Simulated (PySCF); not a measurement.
Al(H)(OH)2(MeCN) (C₂H₆AlNO₂), SMILES C(C)#N.[OH][AlH][OH] (of its parts, which are bonded in the computed structure), neutral, multiplicity 1.

Geometry: PBE0-D3(BJ)/def2-SVP. The structure was generated by enumeration; whether it is a known compound was not checked. One conformer was computed; it need not be the lowest.

Computed with PBE/def2-TZVP (PySCF).

Gas-phase values at a fixed geometry.

```yaml
total_energy: -527.22538 hartree
highest_occupied_level: -5.80 eV
lowest_empty_level: -1.84 eV
orbital_gap: 3.96 eV
dipole_moment: 1.531 e·Å
quadrupole, principal values (traceless, Buckingham form, about the centre of nuclear charge): -17.24, -6.01, 23.25 D·Å
mean_static_polarisability: 66.3 bohr³ (9.83 Å³)
polarisability_principal_values: 54.3, 55.3, 89.4 bohr³
```
